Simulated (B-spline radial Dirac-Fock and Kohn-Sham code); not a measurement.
**Two-hole binding energies of Rn³⁹⁺**

System: Rn³⁹⁺, configuration 1s2 2s2 2p6 3s2 3p6 3d10 4s2 4p6 4d10 4f1.

Level of theory: Dirac-Fock energy differences between relaxed states, corrected for Breit and QED terms; a radial atomic solver. U is the two-hole binding energy less the two single-hole energies, the effective repulsion of the holes after relaxation. Each two-hole energy is an average over J within one jj subconfiguration.

```tsv
holes	E(a) (eV)	E(b) (eV)	E(ab) (eV)	U (eV)
1s⁻¹ 2p1/2⁻¹	100048.8	18990.0	119632.6	593.8
1s⁻¹ 2p3/2⁻¹	100048.8	16272.5	116782.2	460.9
1s⁻¹ 3p1/2⁻¹	100048.8	5800.9	106062.7	213.0
2s⁻²	19716.2	19716.2	39766.6	334.2
2s⁻¹ 2p1/2⁻¹	19716.2	18990.0	39030.1	323.9
2s⁻¹ 2p3/2⁻¹	19716.2	16272.5	36285.3	296.6
2p3/2⁻²	16272.5	16272.5	32880.1	335.2
2s⁻¹ 3p1/2⁻¹	19716.2	5800.9	25687.6	170.5
2s⁻¹ 3d3/2⁻¹	19716.2	4657.0	24545.6	172.4
2p1/2⁻¹ 3p3/2⁻¹	18990.0	5170.9	24323.4	162.5
2p1/2⁻¹ 3d5/2⁻¹	18990.0	4527.3	?	?
2p3/2⁻¹ 3s⁻¹	16272.5	6124.0	22556.7	160.3
2p3/2⁻¹ 3p1/2⁻¹	16272.5	5800.9	22245.4	172.1
3p3/2⁻²	5170.9	5170.9	10462.3	120.5
```

**Question.** Give the missing two-hole energy and U.

**Answer.** E(ab) = 23687.5 eV and U = 170.1 eV.

Values without a named source are computed, but for edge energies of neutral atoms, which are taken from tables.
